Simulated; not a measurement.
Mn3+, configuration [Ar] 3d(3/2: 3, 5/2: 0) 4p(1/2: 1, 3/2: 0) (not the ground configuration).

Method: Dirac Kohn-Sham, relativistic LDA (MacDonald-Vosko exchange, VWN5 correlation), spin-unpolarised, spherical densities, finite nucleus; Fermi nuclear charge, rms radius 3.7057 fm; computed with a radial shooting solver on a logarithmic mesh with Libxc functionals.

Energy parts (eV):
| part | energy |
|---|---|
| total | -31359.626 |
| kinetic | 31703.257 |
| electron-nucleus | -73975.471 |
| Hartree | 12202.981 |
| exchange-correlation | -1290.394 |

Orbitals (lengths in bohr, moments of r in powers of bohr; r(max) is where P^2 peaks; r(90%) holds 90 % of the orbital's charge):
\begin{tabular}{lrrrrrrr}
orbital & occ. & eigenvalue (eV) & r(max) & <1/r> & <r> & r(90%) & small-component weight \\ \hline
1s1/2 & 2 & -6443.834 & 0.04001 & 24.84 & 0.06110 & 0.109 & 8.02e-03 \\
2s1/2 & 2 & -788.9576 & 0.2334 & 5.304 & 0.2803 & 0.435 & 1.45e-03 \\
2p1/2 & 2 & -684.0514 & 0.1869 & 5.256 & 0.2456 & 0.403 & 1.44e-03 \\
2p3/2 & 4 & -673.6966 & 0.1893 & 5.170 & 0.2486 & 0.408 & 1.42e-03 \\
3s1/2 & 2 & -130.3123 & 0.7315 & 1.697 & 0.8369 & 1.25 & 3.29e-04 \\
3p1/2 & 2 & -99.9202 & 0.7378 & 1.585 & 0.8695 & 1.33 & 2.95e-04 \\
3p3/2 & 4 & -98.5583 & 0.7445 & 1.566 & 0.8775 & 1.34 & 2.91e-04 \\
3d3/2 & 3 & -49.8115 & 0.7149 & 1.301 & 0.9814 & 1.62 & 2.09e-04 \\
3d5/2 & 0 & -49.6536 & 0.7169 & 1.296 & 0.9841 & 1.63 & 2.08e-04 \\
4p1/2 & 1 & -26.6707 & 2.270 & 0.5255 & 2.523 & 3.67 & 5.46e-05 \\
4p3/2 & 0 & -26.4873 & 2.286 & 0.5216 & 2.540 & 3.70 & 5.41e-05 \\
\end{tabular}

The highest occupied level is 4p1/2 at -26.671 eV. The configuration is held as typed, so some empty levels lie below it. The electron density at the nucleus is 1.304e+04 e/bohr^3.

The run behind this needed 0.11 s of wall time on one thread (processor not recorded).
